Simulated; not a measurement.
Reaction (substitution at a C–O bond): `N=COCF` + `BO` → `BOCF` + `N=CO`

Gas-phase electronic energies from the program, PBE0-D4/def2-TZVP geometries. CBS: MP2 limit from def2 TZ/QZ plus the TZ coupled-cluster correction, frozen cores. This one scheme is used for every species. Functionals use def2-TZVPP. B3LYP here is the variant with VWN-RPA as its local correlation; programs differ in this. One conformer a species, not always the lowest.

| level | ΔE (kJ/mol) | difference from CCSD(T)/CBS |
| --- | --- | --- |
| LDA (SPW92) | -23.9 | -1.5 |
| r2SCAN-D4 | -22.3 | 0.1 |
| B3LYP-D4 | -23.9 | -1.5 |
| r2SCAN0-D4 | -23.5 | -1.1 |
| ωB97M-V | -24.0 | -1.6 |
| B2PLYP | -24.0 | -1.6 |
| r2SCAN | -22.7 | -0.3 |
| PBE0 | -24.6 | -2.2 |
| B3LYP | -25.5 | -3.1 |
| CAM-B3LYP | -26.0 | -3.6 |
| LC-ωPBE | -25.7 | -3.3 |
| MP2/def2-SVP | -22.7 | -0.3 |
| CCSD/def2-TZVPP | -22.5 | -0.1 |
| CCSD(T)/def2-TZVPP | -21.4 | 1.0 |
| MP2/CBS(def2) | -22.8 | -0.4 |
| CCSD/CBS(def2) | -23.6 | -1.2 |
| CCSD(T)/CBS | -22.4 | 0 |

Largest T1 diagnostic among the species: 0.014.

Leaving LDA and LC-ωPBE aside and taking each functional with its dispersion term where it has one, the values, not all of them listed here, spread over 3.8 kJ/mol, from BHLYP-D4 to revPBE-D4. In def2-TZVPP, CCSD(T) changes the Hartree–Fock value by +5.9 kJ/mol (the triples alone add +1.2 kJ/mol) and MP2 changes it by +5.5 kJ/mol.

CCSD(T)/CBS has its own doubt, a few kJ/mol and more with outer-core shells, so smaller differences from it don't rank the levels.

Wall-clock times of runs on species here (5 to 9 atoms): revPBE-D4/def2-TZVPP single point (4 runs), 0.55 to 2.2 s each; BHLYP-D4/def2-TZVPP single point (4 runs), 0.66 to 3.3 s each; B97M-V/def2-TZVPP single point (4 runs), 2.5 to 11 s each; PBE0-D4/def2-TZVP vibrational analysis (4 runs), 13 s to 2.2 min each. They ran on 2 threads of Arm Neoverse V1 or Arm Neoverse V2 (where recorded). Some hosts were shared, so the times are rough. The program was a development build.
